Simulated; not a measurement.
Values are calculated unless marked as measured or tabulated.
Ionisation ladder of radium, from Ra I to Ra XXII. Each ion is in the ground configuration listed by NIST, and IE = E(next ion) - E(this ion). Level of theory: non-relativistic Kohn-Sham, LDA (Slater exchange, Perdew-Wang correlation), spin-unpolarised, spherical densities, point nucleus; relativity is left out, which matters for an element this heavy (a radial shooting solver on a logarithmic mesh with Libxc functionals).

species            configuration  E (hartree)  IE, Delta-SCF (eV)  -e(HOMO) (eV)  HOMO  <r> HOMO (bohr)  IE, NIST (eV)    kind  error (eV)
Ra I                    [Rn] 7s2  -23088.6521               5.105          3.096    7s             5.15          5.278    exp.      -0.173
Ra II                   [Rn] 7s1  -23088.4645               9.326          7.191    7s             4.67         10.147    exp.      -0.821
Ra III                      [Rn]  -23088.1218              33.494         28.471    6p             2.11             31  theory      +2.494
Ra IV                   [Hg] 6p5  -23086.8909              43.886         38.606    6p             2.05             41  theory      +2.886
Ra V                    [Hg] 6p4  -23085.2782              54.748         49.244    6p             1.99             53  theory      +1.848
Ra VI                   [Hg] 6p3  -23083.2662              66.022         60.320    6p             1.94             64  theory      +2.022
Ra VII                  [Hg] 6p2  -23080.8400              77.654         71.783    6p             1.89             82  theory      -4.346
Ra VIII                 [Hg] 6p1  -23077.9862              89.581         83.575    6p             1.85             97  theory      -7.419
Ra IX                       [Hg]  -23074.6942              116.50         109.88    6s             1.68            124  theory        -7.5
Ra X          [Xe] 4f14 5d10 6s1  -23070.4130              129.75         123.13    6s             1.64            140  theory       -10.3
Ra XI             [Xe] 4f14 5d10  -23065.6449              211.26         199.96    5d            0.957            205  theory        +6.4
Ra XII             [Xe] 4f14 5d9  -23057.8812              234.21         222.65    5d            0.943            227  theory        +7.2
Ra XIII            [Xe] 4f14 5d8  -23049.2742              257.67         245.86    5d            0.929            250  theory        +7.7
Ra XIV             [Xe] 4f14 5d7  -23039.8050              281.63         269.57    5d            0.917            274  theory        +7.6
Ra XV              [Xe] 4f14 5d6  -23029.4554              306.05         293.76    5d            0.904            299  theory        +7.1
Ra XVI             [Xe] 4f14 5d5  -23018.2082              330.94         318.42    5d            0.893            324  theory        +6.9
Ra XVII            [Xe] 4f14 5d4  -23006.0464              356.26         343.53    5d            0.882            356  theory        +0.3
Ra XVIII           [Xe] 4f14 5d3  -22992.9540              382.01         369.07    5d            0.871            382  theory        0.0
Ra XIX             [Xe] 4f14 5d2  -22978.9154              408.17         395.02    5d            0.861            409  theory        -0.8
Ra XX              [Xe] 4f14 5d1  -22963.9154              434.72         421.38    5d            0.851            435  theory        -0.3
Ra XXI                 [Xe] 4f14  -22947.9397              546.88         532.51    5p            0.789            570  theory       -23.1
Ra XXII   [Kr] 4d10 4f14 5s2 5p5  -22927.8422              575.82         561.30    5p            0.782            600  theory       -24.2

Reference values: NIST Atomic Spectra Database (exp. = measured, semi-emp. = semi-empirical, theory = theoretical value adopted there). Errors are taken from the NIST values before rounding. The ionisation energy per charge of the ion left behind rises most, in proportion, at Ra III ([Rn]), from 4.663 to 11.165 eV. Relativity is left out here, which matters for elements this heavy. Spin polarisation and multiplet splitting are left out, so open shells lie too high by an amount that depends on their filling.

Beside tabulated values, note that spin-unpolarised runs miss the spin-polarisation part of the exchange energy of open shells.

Run times: 23 timed runs behind this took 0.09 to 0.13 s of wall time each (median 0.11 s), on one thread (processor not recorded).
